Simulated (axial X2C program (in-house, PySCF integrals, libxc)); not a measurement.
# Excited states of RaBr⁺ by EOM-EE-CCSD

Calculated with an in-house all-electron X2C program for linear molecules (integrals from PySCF): two-component X2C with atomic mean-field Coulomb and Gaunt terms, Gaussian nuclei, basis Ra dyall-acv3z, Br dyall-acv3z with contracted cores.

R = 2.826 Å (near the PBE0 minimum at charge 1 of the determinant lowest at the starting distance; the state shown can have its own minimum elsewhere).

Vertical excitation energies from the closed-shell determinant state of RaBr⁺:

| Ω | excitation (eV) | cm⁻¹ | hole of the leading pair | particle of the leading pair | weight of the pair (for Ω = 0 its time-reversed partner can hold as much again) | singles weight |
| --- | --- | --- | --- | --- | --- | --- |
| 2 | 4.321 | 34851 | 87% Br pπ, 7% Ra dπ | 72% Ra sσ, 12% Ra dσ, 7% Br pσ | 0.93 | 0.93 |
| 1 | 4.343 | 35029 | 87% Br pπ, 7% Ra dπ | 72% Ra sσ, 12% Ra dσ, 7% Br pσ | 0.91 | 0.93 |
| 0⁻ | 4.471 | 36061 | 44% Br pσ, 40% Br pπ | 72% Ra sσ, 11% Ra dσ, 7% Br pσ | 0.47 | 0.93 |
| 1 | 4.490 | 36213 | 47% Br pσ, 36% Br pπ | 72% Ra sσ, 11% Ra dσ, 7% Br pσ | 0.92 | 0.93 |
| 0⁺ | 4.518 | 36437 | 54% Br pπ, 30% Br pσ | 72% Ra sσ, 13% Ra dσ, 7% Br pσ | 0.46 | 0.93 |
| 0⁻ | 4.795 | 38670 | 48% Br pπ, 37% Br pσ | 73% Ra sσ, 11% Ra dσ, 7% Br pσ | 0.46 | 0.93 |
| 1 | 4.808 | 38777 | 51% Br pπ, 34% Br pσ | 72% Ra sσ, 11% Ra dσ, 7% Br pσ | 0.93 | 0.93 |
| 0⁺ | 4.860 | 39200 | 50% Br pσ, 33% Br pπ | 71% Ra sσ, 13% Ra dσ, 6% Br pσ | 0.46 | 0.93 |
| 3 | 5.970 | 48153 | 87% Br pπ, 7% Ra dπ | 87% Ra dδ, 8% Ra dπ | 0.92 | 0.93 |
| 1 | 5.979 | 48227 | 87% Br pπ, 7% Ra dπ | 77% Ra dπ, 9% Br dπ | 0.74 | 0.93 |

This point took 2 min on 1 thread of Intel(R) Xeon(R) Platinum 8375C CPU @ 2.90GHz (Ice Lake), on a shared host.

Reference electrons by ω block (each with its −ω partner): 1/2: 36, 3/2: 18, 5/2: 6, 7/2: 1. 16 electrons of RaBr⁺ correlated (inner shells frozen), 88 natural virtual spinors (a truncated set); levels can be off by some tenths of an eV. Roots sought by Ω: (0: 5, 1: 4, 2: 3, 3: 1); the list ends where they run out and leaves out roots under 60 % singles weight. The solver can skip a root, and states that need a further excitation, which the method places far too high, are missing though they may lie low or lowest. T1 of the reference 0.011 (Lee–Taylor). Some roots did not converge and are left out. Number of frozen shells: Ra 5 s, 4 p, 3 d, 1 f; Br 3 s, 2 p, 1 d.
